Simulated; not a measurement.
Results of a calculation; reference values are marked as such.
Te3+, configuration [Kr] 4d10 5s2 5p1 (the NIST ground configuration).

Level of theory: scalar-relativistic Kohn-Sham, SCAN, spin-unpolarised, spherical densities, finite nucleus; meta-GGA in the generalised Kohn-Sham scheme; Fermi nuclear charge, rms radius 4.7423 fm (a radial shooting solver on a logarithmic mesh with Libxc functionals).

Energy parts (eV):
| part | energy |
|---|---|
| total | -184863.395 |
| kinetic | 193693.317 |
| electron-nucleus | -445647.213 |
| Hartree | 71870.320 |
| exchange-correlation | -4779.819 |

Orbitals (lengths in bohr, moments of r in powers of bohr; r(90%) holds 90 % of the orbital's charge):
[
 {"orbital": "1s", "occ.": "2", "eigenvalue (eV)": "-31715.58", "r(90%)": "0.0500", "<1/r>": "55.57"},
 {"orbital": "2s", "occ.": "2", "eigenvalue (eV)": "-4907.542", "r(90%)": "0.185", "<1/r>": "12.74"},
 {"orbital": "2p", "occ.": "6", "eigenvalue (eV)": "-4404.920", "r(90%)": "0.171", "<1/r>": "12.19"},
 {"orbital": "3s", "occ.": "2", "eigenvalue (eV)": "-1008.821", "r(90%)": "0.472", "<1/r>": "4.560"},
 {"orbital": "3p", "occ.": "6", "eigenvalue (eV)": "-844.0338", "r(90%)": "0.480", "<1/r>": "4.330"},
 {"orbital": "3d", "occ.": "10", "eigenvalue (eV)": "-595.7947", "r(90%)": "0.466", "<1/r>": "4.087"},
 {"orbital": "4s", "occ.": "2", "eigenvalue (eV)": "-199.7344", "r(90%)": "1.10", "<1/r>": "1.815"},
 {"orbital": "4p", "occ.": "6", "eigenvalue (eV)": "-148.3863", "r(90%)": "1.20", "<1/r>": "1.660"},
 {"orbital": "4d", "occ.": "10", "eigenvalue (eV)": "-73.3272", "r(90%)": "1.48", "<1/r>": "1.374"},
 {"orbital": "5s", "occ.": "2", "eigenvalue (eV)": "-43.0836", "r(90%)": "2.75", "<1/r>": "0.6768"},
 {"orbital": "5p", "occ.": "1", "eigenvalue (eV)": "-31.6170", "r(90%)": "3.21", "<1/r>": "0.5782"}
]

The highest occupied level is 5p at -31.617 eV. The electron density at the nucleus is 2.349e+05 e/bohr^3 (large components only). Summed over all electrons, <r^2> = 32.73 bohr^2, which gives a Langevin (diamagnetic) susceptibility term of -25.9 x 10^-6 cm^3/mol. The density falls to 0.001 e/bohr^3 at r = 3.60 bohr.

Empty levels of this run are not shown, since the potential may be unsettled where no density lies.

Timing: the run behind this took 0.13 s of wall time on one thread (processor not recorded).
